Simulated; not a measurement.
Trend from Tl2+ to U2+: ionisation energy by Delta-SCF between NIST ground configurations, and size. Method: Dirac Kohn-Sham, PBE, spin-unpolarised, spherical densities, point nucleus; open shells fill j = l - 1/2 first; computed with a radial shooting solver on a logarithmic mesh with Libxc functionals.

| species | configuration | IE (eV) | NIST (eV) | kind | -e(HOMO) (eV) | outermost | <r> outermost (bohr) | r at 0.001 e/bohr^3 (bohr) |
|---|---|---|---|---|---|---|---|---|
| Tl2+ | [Xe] 4f14 5d10 6s1 | 30.141 | 29.852 | exp. | 25.367 (6s1/2) | 6s1/2 | 2.27 | 3.61 |
| Pb2+ | [Hg] | 32.407 | 31.937 | exp. | 27.432 (6s1/2) | 6s1/2 | 2.18 | 3.68 |
| Bi2+ | [Hg] 6p1 | 25.360 | 25.571 | exp. | 20.893 (6p1/2) | 6p1/2 | 2.44 | 3.85 |
| Po2+ | [Hg] 6p2 | 27.574 | 27 | semi-emp. | 22.899 (6p1/2) | 6p1/2 | 2.32 | 3.91 |
| At2+ | [Hg] 6p3 | 26.069 | 26.58 | semi-emp. | 21.637 (6p3/2) | 6p3/2 | 2.44 | 3.98 |
| Rn2+ | [Hg] 6p4 | 28.110 | 29 | semi-emp. | 23.482 (6p3/2) | 6p3/2 | 2.33 | 3.99 |
| Fr2+ | [Hg] 6p5 | 30.115 | 34 | semi-emp. | 25.297 (6p3/2) | 6p3/2 | 2.22 | 3.97 |
| Ra2+ | [Rn] | 32.094 | 31 | theory | 27.092 (6p3/2) | 6p3/2 | 2.13 | 3.93 |
| Ac2+ | [Rn] 7s1 | 17.501 | 17.44 | semi-emp. | 14.640 (7s1/2) | 7s1/2 | 3.71 | 4.54 |
| Th2+ | [Rn] 5f1 6d1 | 17.839 | 18.32 | semi-emp. | 13.718 (5f5/2) | 6d3/2 | 2.82 | 4.13 |
| Pa2+ | [Rn] 5f2 6d1 | 18.197 | 18.6 | semi-emp. | 14.246 (6d3/2) | 6d3/2 | 2.76 | 4.09 |
| U2+ | [Rn] 5f4 | 19.467 | 19.8 | exp. | 13.437 (5f5/2) | 6p3/2 | 1.91 | 3.85 |

Reference values: NIST Atomic Spectra Database (exp. = measured, semi-emp. = semi-empirical, theory = theoretical value adopted there). Spin polarisation and multiplet splitting are left out, so open shells lie too high by an amount that depends on their filling.

Beside tabulated values, note that spin-unpolarised runs miss the spin-polarisation part of the exchange energy of open shells.

Time and hardware: 24 timed runs behind this took 0.23 to 0.3 s of wall time each (median 0.25 s), on one thread (processor not recorded).
